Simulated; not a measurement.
Correlation energies from several functionals, in hartree. Species: Cd+ [Kr] 4d10 5s1; Re [Xe] 4f14 5d5 6s2; Cs [Xe] 6s1; Cn [Rn] 5f14 6d10 7s2. All-electron calculation, non-relativistic Kohn-Sham, r2SCAN, spin-polarised, spherical densities, point nucleus; meta-GGA in the generalised Kohn-Sham scheme. Program: a radial shooting solver on a logarithmic mesh with Libxc functionals. Every spin shell is full or empty, so the densities are truly spherical. Functionals are evaluated on that one density, not self-consistently.

\begin{tabular}{lrrrr}
functional & Cd+ & Re & Cs & Cn \\ \hline
PW92 & -4.5078 & -7.6665 & -5.2571 & -12.205 \\
Wigner & -2.5021 & -3.9439 & -2.9011 & -6.0871 \\
PBE & -2.5117 & -4.4760 & -2.9568 & -7.4228 \\
LYP & -2.3922 & -3.9900 & -2.7790 & -6.2575 \\
P86 & -2.8420 & -5.0403 & -3.3569 & -8.2968 \\
PW91 & -2.7135 & -4.8074 & -3.1919 & -7.9270 \\
OP (B88) & -2.3254 & -3.8973 & -2.6985 & -6.1741 \\
TPSS & -2.5124 & -4.4726 & -2.9572 & -7.4180 \\
revTPSS & -2.5420 & -4.5136 & -2.9927 & -7.4700 \\
Tao-Mo & -2.4254 & -4.3708 & -2.8579 & -7.2939 \\
\end{tabular}

Run times: 4 timed runs behind this needed 0.3 to 0.52 s of wall time each, on one thread (processor not recorded).
